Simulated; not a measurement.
A geometry optimisation was started from the structure below. C2H10Ge2, drawn as [CH3][GeH2][GeH2][CH3].

```xyz
14

Ge    -0.9151    -0.6684    -0.3824
Ge     0.9151     0.6684     0.3824
C      2.5807    -0.2746     0.0435
C     -2.5807     0.2746    -0.0436
H     -0.9205    -2.0191     0.3777
H     -0.7657    -0.9261    -1.9033
H      0.9205     2.0190    -0.3776
H      0.7657     0.9261     1.9033
H      2.5733    -1.2424     0.5856
H      2.6839    -0.4610    -1.0451
H      3.4327     0.3418     0.3967
H     -2.6839     0.4610     1.0451
H     -3.4327    -0.3418    -0.3967
H     -2.5733     1.2424    -0.5856
```
Charge 0, spin multiplicity 1.

Level of theory: B3LYP (VWN5)/def2-TZVP, restricted as run.

After 5 energy evaluations the energy has fallen by 2.39 kcal/mol and the intended bonds are there. The end point (C2h): minimum.

Final geometry:
```xyz
14

Ge    -0.9659    -0.6518    -0.3779
Ge     0.9659     0.6518     0.3779
C      2.6791    -0.2765     0.0493
C     -2.6791     0.2765    -0.0493
H     -0.9821    -2.0182     0.3471
H     -0.8302    -0.9461    -1.8904
H      0.9820     2.0182    -0.3470
H      0.8302     0.9461     1.8905
H      2.7000    -1.2292     0.5783
H      2.8082    -0.4650    -1.0164
H      3.5090     0.3374     0.3998
H     -2.8082     0.4650     1.0163
H     -3.5090    -0.3374    -0.3998
H     -2.7000     1.2291    -0.5783
```

Another start of this set ends 0.29 kcal/mol lower at this level ([CH3][GeH]([CH3])[GeH3]; Cs). Bonds are judged by distance (1.2 times the sum of covalent radii, 1.32 for bridging hydrogen, 1.5 where pieces are held stiffly; atoms across a flat four-ring of two O, N, S or halogen bridges, and doubly bridged s-block atoms, are not joined).
